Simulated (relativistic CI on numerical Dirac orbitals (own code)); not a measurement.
# Energy levels of At LXV

Calculated at this level of theory: Dirac-Coulomb-Breit CI, KLI orbitals optimised for each configuration, model QED (radiative potential, 1s self-energy scaled to tabulated hydrogen-like ionisation energies), unscaled Slater integrals (own radial code, finite nucleus).

Configuration list (outside the closed core [Ne]): 3s²3p⁶3d³, 3s²3p⁵3d⁴, 3s3p⁶3d⁴, 3s²3p⁶3d²4s, 3s²3p⁶3d²4p, 3s²3p⁶3d²4d, 3s²3p⁵3d³4s, 3s²3p⁶3d²4f, 3s²3p⁵3d³4p, 3s3p⁶3d³4s, 3s²3p⁶3d4s4p, 3p⁶3d⁴4p, 3s3p⁶3d³4p, 3s²3p⁶3d²5s, 3s²3p⁶3d²5p, 3s²3p⁶3d4p4d, 3s²3p⁶3d²5d, 3s²3p⁶3d²5f, 3s²3p⁶3d²5g, 3s3p⁶3d²4s4p, 3s²3p⁶3d²6s, 3p⁶3d⁵, 3p⁵3d⁶, 3p⁵3d⁵4s, 3s²3p⁶3d4s², 3s²3p⁶4s²4p, 3s²3p⁶4s²4d, 3p⁶3d⁴4s, 3p⁵3d⁴4s², 3s²3p⁶3d4s4d, 3s²3p⁶4s4p4d, 3s²3p⁶4s4d², 3s²3p⁵3d4s²4d, 3s²3p⁶3d4p², 3s²3p⁶4s4p², 3s²3p⁶4p³, 3s²3p⁶4p²4d, 3s²3p⁵3d4s4p², 3s²3p⁶3d4d², 3s²3p⁶4p4d², 3s²3p⁶4d³, 3s²3p⁵3d4s4d², 3s3p⁶3d²4s², 3s3p⁶3d4s²4p, 3s3p⁶3d4s²4d. Double excitations out of closed p, d and f shells are left out; levels of such configurations are missing from the list, as are those of other unlisted configurations, and high levels can miss mixing partners. These lack a partner that the ground configuration has and come out too high: 3s²3p⁵3d³4p.

The lowest level is 3s²3p⁶3d³ ²D3/2, with 42 % of that term; Hund's rules for 3s²3p⁶3d³ give ⁴F with J = 3/2, of which the calculation keeps J, while another term leads.

```
No.  Configuration  Term     J   E (Ry)    %  Landé g  Lifetime (s)        jj configuration (%)
  1      3s²3p⁶3d³    ²D   3/2   0.0000   42    0.740                              3d3/2^3 (99)
  2      3s²3p⁶3d³    ⁴F   5/2   9.6618   79    1.051      3.86e-08         3d3/2^2 3d5/2 (100)
  3      3s²3p⁶3d³    ⁴P   3/2  10.2113   38    1.148      4.90e-08         3d3/2^2 3d5/2 (100)
  4      3s²3p⁶3d³    ²H   9/2  10.4796   49    1.018                       3d3/2^2 3d5/2 (100)
  5      3s²3p⁶3d³    ²G   7/2  10.5631   51    1.023      6.22e-05          3d3/2^2 3d5/2 (99)
  6      3s²3p⁶3d³    ⁴P   1/2  10.7050   56    1.771      1.33e-07         3d3/2^2 3d5/2 (100)
  7      3s²3p⁶3d³    ²D   5/2  12.9234   50    1.201      5.51e-07          3d3/2^2 3d5/2 (99)
  8      3s²3p⁶3d³    ⁴F   7/2  20.0780   71    1.125      2.27e-08         3d3/2 3d5/2^2 (100)
  9      3s²3p⁶3d³    ⁴F   9/2  20.4938   48    1.121      3.82e-08          3d3/2 3d5/2^2 (99)
 10      3s²3p⁶3d³    ⁴P   3/2  21.0257   40    1.088      2.04e-08         3d3/2 3d5/2^2 (100)
 11      3s²3p⁶3d³    ²P   1/2  21.2930   56    1.535      3.05e-08         3d3/2 3d5/2^2 (100)
 12      3s²3p⁶3d³    ²H  11/2  21.2963  100    1.074      1.02e-07         3d3/2 3d5/2^2 (100)
 13      3s²3p⁶3d³    ⁴P   5/2  21.3530   44    1.313      3.64e-08          3d3/2 3d5/2^2 (99)
 14      3s²3p⁶3d³    ²F   7/2  22.1896   75    1.072      7.88e-08          3d3/2 3d5/2^2 (99)
 15      3s²3p⁶3d³    ²F   5/2  22.2539   46    1.074      5.93e-08          3d3/2 3d5/2^2 (99)
 16      3s²3p⁶3d³    ²D   3/2  24.1840   84    0.850      4.57e-08          3d3/2 3d5/2^2 (99)
 17      3s²3p⁵3d⁴   ⁴P°   3/2  25.4382   20    1.381      5.42e-11        3p3/2^3 3d3/2^4 (98)
 18      3s²3p⁶3d³    ²G   9/2  30.9571   47    1.165      2.01e-08                3d5/2^3 (99)
 19      3s²3p⁶3d³    ²P   3/2  32.2511   45    1.156      1.93e-08                3d5/2^3 (99)
 20      3s²3p⁶3d³    ²D   5/2  33.1720   57    1.166      1.71e-08                3d5/2^3 (99)
 21      3s²3p⁵3d⁴   ⁴D°   5/2  34.5240   29    1.454      4.64e-11  3p3/2^3 3d3/2^3 3d5/2 (98)
 22      3s²3p⁵3d⁴   ⁴P°   1/2  35.2275   27    1.722      2.33e-11  3p3/2^3 3d3/2^3 3d5/2 (99)
 23      3s²3p⁵3d⁴   ²D°   3/2  35.3224   25    1.307      6.85e-11  3p3/2^3 3d3/2^3 3d5/2 (99)
 24      3s²3p⁵3d⁴   ⁴F°   9/2  35.4412   27    1.175      5.86e-11  3p3/2^3 3d3/2^3 3d5/2 (98)
 25      3s²3p⁵3d⁴   ²F°   7/2  35.4792   25    1.205      4.50e-11  3p3/2^3 3d3/2^3 3d5/2 (97)
 26      3s²3p⁵3d⁴   ⁴G°  11/2  35.7547   30    1.131      9.21e-11  3p3/2^3 3d3/2^3 3d5/2 (99)
 27      3s²3p⁵3d⁴   ²G°   7/2  36.0373   20    1.107      3.87e-11  3p3/2^3 3d3/2^3 3d5/2 (97)
 28      3s²3p⁵3d⁴   ⁴F°   5/2  36.5552   23    1.052      3.24e-11  3p3/2^3 3d3/2^3 3d5/2 (98)
 29      3s²3p⁵3d⁴   ⁴D°   3/2  36.9123   22    1.365      3.53e-11  3p3/2^3 3d3/2^3 3d5/2 (95)
 30      3s²3p⁵3d⁴   ⁴D°   5/2  37.2044   24    1.241      6.64e-11  3p3/2^3 3d3/2^3 3d5/2 (97)
```

Energies count from the lowest computed level; ° marks odd parity; lifetimes are radiative, by E1, M1, E2, M2, E3 decay to levels of this space only; some are left blank where a channel outside the calculation adds to the decay or the decay crosses a small, uncertain gap. Filled j subshells are mostly left out of the jj labels.

The mean weight of the leading LS term, summed over parents, in these 30 levels is 45 %, and that of the leading jj configuration (from the same eigenvectors) 99 %, so jj coupling describes them better and the LS labels are nominal.

At this charge energies of transitions that change n are usually good to better than 1 %, and those within a shell (Δn = 0) to a few per cent.

LS names give the leading component of a level, which can be under half, so a name can repeat, a term be missing and a line seem to break the LS rules.

Timing: the run behind this took 8.4 s of wall time on one thread of Arm Neoverse N1. The host was shared with other jobs.
